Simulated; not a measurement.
Task: At4+, 81 electrons, occupied as [Xe] 4f14 5d(3/2: 3, 5/2: 6) 6s2 6p(1/2: 2, 3/2: 0) (not the ground configuration). Calculated with a radial shooting solver on a logarithmic mesh with Libxc functionals: Dirac Kohn-Sham, relativistic LDA (MacDonald-Vosko exchange, VWN5 correlation), spin-unpolarised, spherical densities, finite nucleus; Fermi nuclear charge, rms radius 5.5391 fm. Some entries of the table are withheld. Estimate them.

orbital,occ.,eigenvalue (hartree),<r> (bohr),r(max) (bohr)
1s1/2,2,-3491.417,0.01537,0.009354
2s1/2,2,-634.6162,0.06387,0.05482
2p1/2,2,-611.0732,0.05219,0.03983
2p3/2,4,-516.9216,0.06143,0.04786
3s1/2,2,-156.2859,0.1659,0.1542
3p1/2,2,(1),0.1565,0.1433
3p3/2,4,(2),0.1732,0.1594
3d3/2,4,-106.4543,0.1500,0.1232
3d5/2,6,-101.9565,0.1551,0.1276
4s1/2,2,-38.15119,(3),0.3451
4p1/2,2,-33.38597,0.3642,0.3417
4p3/2,4,-28.06497,0.3993,0.3742
4d3/2,4,-20.27983,0.4005,0.3636
4d5/2,6,-19.28140,0.4115,0.3733
4f5/2,6,-9.08568,0.4145,0.3249
4f7/2,8,-8.84681,0.4204,0.3293
5s1/2,2,-8.56159,0.7882,0.7375
5p1/2,2,-6.83976,(4),0.7667
5p3/2,4,-5.73037,(5),0.8404
5d3/2,3,-3.24522,1.076,0.9424
5d5/2,6,-3.09285,1.108,0.9693
6s1/2,2,-2.20827,1.785,1.643
6p1/2,2,-1.74442,1.994,1.817
6p3/2,0,-1.56179,2.178,1.996

Result: 
(1) 3p1/2 eigenvalue (hartree): -145.4851
(2) 3p3/2 eigenvalue (hartree): -124.2349
(3) 4s1/2 <r> (bohr): 0.3644
(4) 5p1/2 <r> (bohr): 0.8314
(5) 5p3/2 <r> (bohr): 0.9146

The run behind this took 0.13 s on one thread (processor not recorded).
